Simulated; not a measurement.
Results of a calculation; reference values are marked as such.
Ra19+, configuration [Xe] 4f14 5d1.

Code: a radial shooting solver on a logarithmic mesh with Libxc functionals. Model: Dirac Kohn-Sham, PBE, spin-unpolarised, spherical densities, finite nucleus; open shells fill j = l - 1/2 first; Fermi nuclear charge, rms radius 5.7211 fm.

Energy parts (eV):
part                       energy
total                  -677941.43
kinetic                 811840.31
electron-nucleus      -1705244.47
Hartree                 227057.13
exchange-correlation    -11594.40

Orbitals (lengths in bohr, moments of r in powers of bohr; <r^-3> diverges for s and p1/2):
orbital	occ.	eigenvalue (eV)	<1/r>	<r^-3>
1s1/2	2	-104314.9	113.4	-
2s1/2	2	-19490.02	28.42	-
2p1/2	2	-18795.88	28.39	-
2p3/2	4	-15720.34	21.65	30090
3s1/2	2	-5136.601	10.39	-
3p1/2	2	-4818.645	10.30	-
3p3/2	4	-4117.682	8.530	7331
3d3/2	4	-3601.427	8.433	1299
3d5/2	6	-3455.881	8.059	1024
4s1/2	2	-1557.285	4.453	-
4p1/2	2	-1415.249	4.347	-
4p3/2	4	-1235.496	3.738	1898
4d3/2	4	-1005.472	3.557	312.8
4d5/2	6	-971.8438	3.427	240.7
4f5/2	6	-670.4387	3.153	57.95
4f7/2	8	-661.9312	3.105	54.58
5s1/2	2	-612.3656	2.035	-
5p1/2	2	-556.3693	1.944	-
5p3/2	4	-509.7280	1.742	503.3
5d3/2	1	-422.7859	1.587	76.02
5d5/2	0	-414.6318	1.548	59.14

The highest occupied level is 5d3/2 at -422.79 eV. The electron density at the nucleus is 4.434e+06 e/bohr^3. For comparison, the ionisation energy in NIST's Atomic Spectra Database is 435 eV (theoretical). In exact Kohn-Sham theory the highest level is minus the ionisation energy, but local and semilocal functionals leave it too shallow, through self-interaction and a potential that decays too fast; potentials with the right tail come closer. Summed over all electrons, <r^2> = 11.54 bohr^2, which gives a Langevin (diamagnetic) susceptibility term of -9.14 x 10^-6 cm^3/mol. The density falls to 0.001 e/bohr^3 at r = 1.78 bohr.

Beside tabulated values, note that spin-unpolarised runs miss the spin-polarisation part of the exchange energy of open shells.

Cost: the run behind this took 0.22 s on one thread (processor not recorded).
